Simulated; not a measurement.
Gas-phase electronic energies from the program, PBE0-D4/def2-TZVP geometries. CCSD(T)/CBS adds triple-zeta CCSD(T) − MP2 to the extrapolated MP2 energy (def2 sets, frozen cores). This one scheme is used for every species. DFT in def2-TZVPP. B3LYP here is the variant with VWN-RPA as its local correlation; programs differ in this. Each species was taken in one conformer, which may not be the lowest.

`N[SiH2]CO` + NH₃ → `N[SiH2]N` + CH₃OH  (ligand exchange at the Si–C bond)

Question: Is it downhill or uphill in electronic energy at CCSD(T)/CBS, and by how much? (Estimate.)

Answer: The calculation gave: Downhill: ΔE = -17.2 kcal/mol.

Question: What do these levels give: PBE-D4, B2PLYP, PBE-QIDH, r2SCAN, B3LYP, HF/def2-QZVPP? (Best estimate.)

Answer: The calculation gave: PBE-D4 -14.1, B2PLYP -17.9, PBE-QIDH -17.3, r2SCAN -16.7, B3LYP -17.9, HF/def2-QZVPP -22.4 kcal/mol.

Largest T1 diagnostic among the species: 0.011.

The D4 term adds +1.0 kcal/mol with B3LYP and +0.5 kcal/mol with PBE0; it sums over pairs of atoms, weighted by their polarisabilities, and B3LYP, whose exchange is more repulsive, gets the larger term. From PBE to PBE0 (25 % exact exchange), in def2-TZVPP and without D4, ΔE moves by −1.5 kcal/mol. In def2-TZVPP, CCSD(T) changes the Hartree–Fock value by +5.2 kcal/mol (the triples alone add +0.8 kcal/mol) and MP2 changes it by +4.5 kcal/mol.

Wall-clock times of runs on species here (4 to 11 atoms): PBE-D4/def2-TZVPP single point (4 runs), 1.1 to 3.6 s each; PBE0-D4/def2-TZVP vibrational analysis (4 runs), 7.5 s to 3.1 min each. They ran on 2 threads of AMD EPYC 7R13 or Arm Neoverse V1 (where recorded). Some hosts were shared, so the times are rough. The program was a development build.
